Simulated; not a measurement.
The gradient vanishes at this geometry of [trisilane]+ (point group C2v).

```xyz
11

Si     1.5445     0.8504    -0.0102
Si     0.2466    -1.2234    -0.1394
Si    -1.7504     0.1705     0.1265
H      2.8564     0.1625    -0.1588
H      1.1452     1.6846    -1.1598
H      1.2962     1.4364     1.3209
H      0.4805    -2.1269     1.0073
H      0.3267    -1.8764    -1.4633
H     -1.8040     1.0786    -1.0351
H     -1.6504     0.8252     1.4449
H     -2.6913    -0.9816     0.0670
```
Charge +1, spin multiplicity 2.

Minimum or saddle, according to PBE0/def2-TZVP, unrestricted?

First-order saddle, 76i cm⁻¹. Harmonic wavenumbers (cm⁻¹): 76i, 105, 111, 245, 314, 320, 325, 345, 490, 523, 532, 569 (the lowest ones). The lowest imaginary mode moves mainly H6, H9, H5, H10, H4. Stepping along it and relaxing lowers the energy by 0.21 kcal/mol: the bonds are kept (that point against this one: another conformation, H–Si–Si–Si torsions 43/81/161° against 62/180°), and the point group is then C2 (minimum). At the final point <S²> = 0.76.
